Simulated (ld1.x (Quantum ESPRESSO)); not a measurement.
## fermium: TM pseudisation with PBEsol, scalar-relativistic reference atom.

Input for ld1.x (Quantum ESPRESSO) 7.5:

```
&input
   title='Fm', zed=100., rel=1, dft='PBESOL', iswitch=3,
   config='[Rn] 5f11 6d1 7s2 7p0',
   nld=3, rlderiv=4.00, eminld=-7.0, emaxld=5.0, deld=0.02
 /
 &inputp
   pseudotype=2, tm=.true., lloc=0,
   nlcc=.false.,
   file_pseudopw='Fm.UPF', file_wfcaegen='ae.wfc', file_wfcncgen='nc.wfc', file_beta='beta', file_chi='chi'
 /
3
6P  2  1   6.00   0.00  2.00  2.00  0.0
6D  3  2   1.00   0.00  3.70  3.70  0.0
6S  1  0   2.00   0.00  1.35  1.35  0.0
 &test
   configts(1)='6s2 6p6 6d1 7s2 7p0'
 /
```

Command:

```bash
ld1.x < Fm.in > Fm.out
```

The program printed (shortened: banner, matrices, multipoles, cross overlaps and the repeated all-electron block are left out):

```
Program LD1 v.7.5
     --------------------------- All-electron run ----------------------------

     Fm
     scalar relativistic calculation

     atomic number is100.00
     dft =PBESOL   lsd =0 sic =0 latt =0  beta=0.20 tr2=1.0E-14
     Exchange-correlation= PBESOL
                           (   1   4  10   8   0   0   0)
     mesh =1297 r(mesh) =  98.97129 a.u. xmin = -7.00 dx = 0.01250
     1 Ry =  13.60569312 eV, c = 137.03599908

     n l     nl                  e(Ry)          e(Ha)          e(eV)
     1 0     1S 1( 2.00)    -10506.9574     -5253.4787   -142954.4381
     2 0     2S 1( 2.00)     -2030.4900     -1015.2450    -27626.2240
     2 1     2P 1( 6.00)     -1627.7369      -813.8685    -22146.4891
     3 0     3S 1( 2.00)      -526.1318      -263.0659     -7158.3883
     3 1     3P 1( 6.00)      -416.6051      -208.3026     -5668.2012
     4 0     4S 1( 2.00)      -140.5360       -70.2680     -1912.0903
     4 1     4P 1( 6.00)      -104.9438       -52.4719     -1427.8335
     3 2     3D 1(10.00)      -334.5545      -167.2772     -4551.8455
     5 0     5S 1( 2.00)       -32.5803       -16.2902      -443.2782
     5 1     5P 1( 6.00)       -21.1610       -10.5805      -287.9104
     4 2     4D 1(10.00)       -73.6925       -36.8462     -1002.6371
     6 0     6S 1( 2.00)        -4.7325        -2.3663       -64.3890
     5 2     5D 1(10.00)       -10.4461        -5.2230      -142.1260
     4 3     4F 1(14.00)       -42.0790       -21.0395      -572.5142
     6 1     6P 1( 6.00)        -2.0751        -1.0376       -28.2332
     5 3     5F 1(11.00)        -0.7150        -0.3575        -9.7282
     6 2     6D 1( 1.00)        -0.1194        -0.0597        -1.6239
     7 0     7S 1( 2.00)        -0.3603        -0.1801        -4.9019
     7 1     7P 1( 0.00)        -0.0783        -0.0392        -1.0656

     final scf error:  6.4E-15 reached in  31 iterations

     Etot =  -69450.683322 Ry,  -34725.341661 Ha, -944924.684463 eV

     Ekin =   85348.920395 Ry,   42674.460197 Ha, 1161231.219270 eV
     Encl = -179206.985377 Ry,  -89603.492689 Ha,-2438235.248538 eV
     Eh   =   25492.629852 Ry,   12746.314926 Ha,  346844.898669 eV
     Exc  =   -1085.248192 Ry,    -542.624096 Ha,  -14765.553864 eV

     normalization and overlap integrals

     s(1S/1S) =  1.000000  <r> =   0.0120  <r2> =    0.0002  r(max) =   0.0069
     s(2S/2S) =  1.000000  <r> =   0.0502  <r2> =    0.0030  r(max) =   0.0421
     s(2P/2P) =  1.000000  <r> =   0.0481  <r2> =    0.0028  r(max) =   0.0372
     s(3S/3S) =  1.000000  <r> =   0.1299  <r2> =    0.0194  r(max) =   0.1203
     s(3P/3P) =  1.000000  <r> =   0.1364  <r2> =    0.0216  r(max) =   0.1249
     s(4S/4S) =  1.000000  <r> =   0.2791  <r2> =    0.0879  r(max) =   0.2678
     s(4P/4P) =  1.000000  <r> =   0.3048  <r2> =    0.1055  r(max) =   0.2886
     s(3D/3D) =  1.000000  <r> =   0.1247  <r2> =    0.0181  r(max) =   0.1023
     s(5S/5S) =  1.000000  <r> =   0.5657  <r2> =    0.3577  r(max) =   0.5392
     s(5P/5P) =  1.000000  <r> =   0.6428  <r2> =    0.4637  r(max) =   0.6110
     s(4D/4D) =  1.000000  <r> =   0.3150  <r2> =    0.1140  r(max) =   0.2922
     s(6S/6S) =  1.000000  <r> =   1.2389  <r2> =    1.7159  r(max) =   1.1273
     s(5D/5D) =  1.000000  <r> =   0.7418  <r2> =    0.6246  r(max) =   0.6753
     s(4F/4F) =  1.000000  <r> =   0.3047  <r2> =    0.1078  r(max) =   0.2484
     s(6P/6P) =  1.000000  <r> =   1.5768  <r2> =    2.8078  r(max) =   1.3769
     s(5F/5F) =  1.000000  <r> =   1.0774  <r2> =    1.4256  r(max) =   0.8248
     s(6D/6D) =  1.000000  <r> =   3.2127  <r2> =   12.8941  r(max) =   2.1594
     s(7S/7S) =  1.000000  <r> =   3.6038  <r2> =   14.7553  r(max) =   3.0263
     s(7P/7P) =  1.000000  <r> =   5.8290  <r2> =   39.6327  r(max) =   4.6289

     ------------------------ End of All-electron run ------------------------

     --------------------- Generating NC pseudopotential ---------------------

      Generating local pot.: lloc=0, matching radius rcloc =   1.3500

      Wfc   6P  rcut= 2.003  Using Troullier-Martins method

      Wfc   6D  rcut= 3.743  Using Troullier-Martins method

     ------------------- End of pseudopotential generation -------------------

     Computing logarithmic derivative in   4.00923
     Message from routine run_pseudo:
     Warning: convergence not achieved
     Computing logarithmic derivative in   4.00923
     Computing the partial wave expansion
       no projector for channel:   0
     R is outside the sphere for l=    1 j= 0.00
     R is outside the sphere for l=    2 j= 0.00

     ---------------------- Testing the pseudopotential ----------------------

     Fm
     scalar relativistic calculation

     atomic number is100.00   valence charge is 11.00
     dft =PBESOL   lsd =0 sic =0 latt =0  beta=0.20 tr2=1.0E-14
     mesh =1297 r(mesh) =  98.97129 xmin = -7.00 dx = 0.01250

     n l     nl             e AE (Ry)        e PS (Ry)    De AE-PS (Ry)
     1 0     6S   1( 2.00)       -4.73251       -4.73256        0.00006
     2 1     6P   1( 6.00)       -2.07510       -2.07511        0.00001
     3 2     6D   1( 1.00)       -0.11936       -0.11936        0.00000
     2 0     7S   1( 2.00)       -0.36028       -0.36603        0.00576  !
     3 1     7P   1( 0.00)       -0.07832       -0.07963        0.00131

     eps = 4.1E-12  iter =201

     Etot =  -69450.683322 Ry,  -34725.341661 Ha, -944924.684463 eV
     Etotps =   -76.797597 Ry,     -38.398799 Ha,   -1044.884542 eV

     Ekin =      20.831939 Ry,      10.415970 Ha,     283.432974 eV
     Encl =    -150.085110 Ry,     -75.042555 Ha,   -2042.011943 eV
     Ehrt =      56.829057 Ry,      28.414528 Ha,     773.198705 eV
     Ecxc =      -9.191841 Ry,      -4.595920 Ha,    -125.061364 eV
     Epseu=       4.818357 Ry,       2.409178 Ha,      65.557085 eV

     ---------------------- End of pseudopotential test ----------------------
```

Generation and configuration tests took about 5.6 s on one core of a shared server CPU.

Transferability test of the new file with ld1.x, input:

```
&input
   title='Fm', zed=100., rel=1, dft='PBESOL', iswitch=2,
   config='[Rn] 5f11 6d1 7s2 7p0'
 /
 &test
   file_pseudo='Fm.UPF', nconf=8,
   configts(1)='6s2 6p6 6d1 7s2 7p0',
   configts(2)='6s2 6p6 6d1 7s1 7p0',
   configts(3)='6s2 6p6 6d1 7s0 7p0',
   configts(4)='6s2 6p6 6d0 7s0 7p0',
   configts(5)='6s2 6p6 6d0 7s2 7p1',
   configts(6)='6s2 6p6 6d2 7s1 7p0',
   configts(7)='6s2 6p6 6d0 7s2 7p0',
   configts(8)='6s1 6p6 6d1 7s2 7p0'
 /
```

```bash
ld1.x < Fm.test.in > Fm.test.out
```

Pseudopotential blocks of its output, shortened (energy terms left out; the distinct warnings before each block abridged to one line each):

```
     Warning: convergence not achieved
     ---------------------- Testing the pseudopotential ----------------------

     n l     nl             e AE (Ry)        e PS (Ry)    De AE-PS (Ry)
     1 0     6S   1( 2.00)       -4.73251       -4.73256        0.00006
     2 1     6P   1( 6.00)       -2.07510       -2.07511        0.00001
     3 2     6D   1( 1.00)       -0.11936       -0.11936        0.00000
     2 0     7S   1( 2.00)       -0.36028       -0.36603        0.00576  !
     3 1     7P   1( 0.00)       -0.07832       -0.07963        0.00131

     eps = 6.5E-11  iter =201

     Etot =  -69450.683322 Ry,  -34725.341661 Ha, -944924.684462 eV
     Etotps =   -76.797597 Ry,     -38.398799 Ha,   -1044.884542 eV

     ---------------------- End of pseudopotential test ----------------------

          Warning: convergence not achieved
     ---------------------- Testing the pseudopotential ----------------------

     n l     nl             e AE (Ry)        e PS (Ry)    De AE-PS (Ry)
     1 0     6S   1( 2.00)       -5.22698       -5.23895        0.01197  !
     2 1     6P   1( 6.00)       -2.56888       -2.57849        0.00961  !
     3 2     6D   1( 1.00)       -0.56039       -0.56351        0.00311
     2 0     7S   1( 1.00)       -0.77239       -0.78092        0.00853  !
     3 1     7P   1( 0.00)       -0.40784       -0.41116        0.00331

     eps = 7.2E-11  iter =201

     Etot =  -69450.122077 Ry,  -34725.061039 Ha, -944917.048337 eV
     Etotps =   -76.228849 Ry,     -38.114425 Ha,   -1037.146327 eV
     dEtot_ae =       0.561245 Ry
     dEtot_ps =       0.568748 Ry,   Delta E=      -0.007503 Ry

     ---------------------- End of pseudopotential test ----------------------

          Warning: convergence not achieved
     ---------------------- Testing the pseudopotential ----------------------

     n l     nl             e AE (Ry)        e PS (Ry)    De AE-PS (Ry)
     1 0     6S   1( 2.00)       -5.80558       -5.83668        0.03110  !
     2 1     6P   1( 6.00)       -3.14328       -3.16733        0.02406  !
     3 2     6D   1( 1.00)       -1.06917       -1.07527        0.00610  !
     2 0     7S   1( 0.00)       -1.22840       -1.23783        0.00944  !
     3 1     7P   1( 0.00)       -0.78449       -0.78798        0.00349

     eps = 3.3E-10  iter =201

     Etot =  -69449.125470 Ry,  -34724.562735 Ha, -944903.488801 eV
     Etotps =   -75.222431 Ry,     -37.611216 Ha,   -1023.453319 eV
     dEtot_ae =       1.557852 Ry
     dEtot_ps =       1.575166 Ry,   Delta E=      -0.017313 Ry

     ---------------------- End of pseudopotential test ----------------------

          Warning: convergence not achieved
     ---------------------- Testing the pseudopotential ----------------------

     n l     nl             e AE (Ry)        e PS (Ry)    De AE-PS (Ry)
     1 0     6S   1( 2.00)       -6.58957       -6.64740        0.05784  !
     2 1     6P   1( 6.00)       -3.90595       -3.94736        0.04141  !
     3 2     6D   1( 0.00)       -1.72623       -1.73300        0.00678  !
     2 0     7S   1( 0.00)       -1.79471       -1.80496        0.01025  !
     3 1     7P   1( 0.00)       -1.24702       -1.24887        0.00185

     eps = 3.3E-10  iter =201

     Etot =  -69447.734639 Ry,  -34723.867320 Ha, -944884.565588 eV
     Etotps =   -73.824097 Ry,     -36.912048 Ha,   -1004.428007 eV
     dEtot_ae =       2.948683 Ry
     dEtot_ps =       2.973501 Ry,   Delta E=      -0.024818 Ry

     ---------------------- End of pseudopotential test ----------------------

          Warning: convergence not achieved
     ---------------------- Testing the pseudopotential ----------------------

     n l     nl             e AE (Ry)        e PS (Ry)    De AE-PS (Ry)
     1 0     6S   1( 2.00)       -4.93692       -4.94351        0.00659  !
     2 1     6P   1( 6.00)       -2.27054       -2.27335        0.00281
     3 2     6D   1( 0.00)       -0.24922       -0.24727       -0.00195
     2 0     7S   1( 2.00)       -0.46311       -0.46899        0.00588  !
     3 1     7P   1( 1.00)       -0.14125       -0.14301        0.00177

     eps = 4.9E-12  iter =201

     Etot =  -69450.610260 Ry,  -34725.305130 Ha, -944923.690406 eV
     Etotps =   -76.727006 Ry,     -38.363503 Ha,   -1043.924100 eV
     dEtot_ae =       0.073062 Ry
     dEtot_ps =       0.070591 Ry,   Delta E=       0.002471 Ry

     ---------------------- End of pseudopotential test ----------------------

          Warning: convergence not achieved
     ---------------------- Testing the pseudopotential ----------------------

     n l     nl             e AE (Ry)        e PS (Ry)    De AE-PS (Ry)
     1 0     6S   1( 2.00)       -4.69013       -4.69125        0.00112
     2 1     6P   1( 6.00)       -2.03765       -2.03960        0.00195
     3 2     6D   1( 2.00)       -0.10432       -0.10538        0.00107
     2 0     7S   1( 1.00)       -0.35029       -0.35597        0.00567  !
     3 1     7P   1( 0.00)       -0.08053       -0.08193        0.00140

     eps = 1.0E-09  iter =201

     Etot =  -69450.439968 Ry,  -34725.219984 Ha, -944921.373464 eV
     Etotps =   -76.548750 Ry,     -38.274375 Ha,   -1041.498802 eV
     dEtot_ae =       0.243354 Ry
     dEtot_ps =       0.248847 Ry,   Delta E=      -0.005493 Ry

     ---------------------- End of pseudopotential test ----------------------

          Warning: convergence not achieved
     ---------------------- Testing the pseudopotential ----------------------

     n l     nl             e AE (Ry)        e PS (Ry)    De AE-PS (Ry)
     1 0     6S   1( 2.00)       -5.32714       -5.33918        0.01204  !
     2 1     6P   1( 6.00)       -2.66040       -2.66822        0.00783  !
     3 2     6D   1( 0.00)       -0.61913       -0.62043        0.00130
     2 0     7S   1( 2.00)       -0.81640       -0.82551        0.00911  !
     3 1     7P   1( 0.00)       -0.43335       -0.43734        0.00399

     eps = 2.6E-10  iter =201

     Etot =  -69450.326633 Ry,  -34725.163317 Ha, -944919.831464 eV
     Etotps =   -76.440302 Ry,     -38.220151 Ha,   -1040.023293 eV
     dEtot_ae =       0.356689 Ry
     dEtot_ps =       0.357295 Ry,   Delta E=      -0.000606 Ry

     ---------------------- End of pseudopotential test ----------------------

          Warning: convergence not achieved
     ---------------------- Testing the pseudopotential ----------------------

     n l     nl             e AE (Ry)        e PS (Ry)    De AE-PS (Ry)
     1 0     6S   1( 1.00)       -5.59908       -5.67427        0.07519  !
     2 1     6P   1( 6.00)       -2.87441       -2.92882        0.05442  !
     3 2     6D   1( 1.00)       -0.72096       -0.73483        0.01388  !
     2 0     7S   1( 2.00)       -0.87327       -0.89344        0.02017  !
     3 1     7P   1( 0.00)       -0.45751       -0.46473        0.00722  !

     eps = 1.3E-12  iter =201

     Etot =  -69445.538577 Ry,  -34722.769288 Ha, -944854.686634 eV
     Etotps =   -71.608529 Ry,     -35.804265 Ha,    -974.283674 eV
     dEtot_ae =       5.144745 Ry
     dEtot_ps =       5.189068 Ry,   Delta E=      -0.044323 Ry

     ---------------------- End of pseudopotential test ----------------------
```
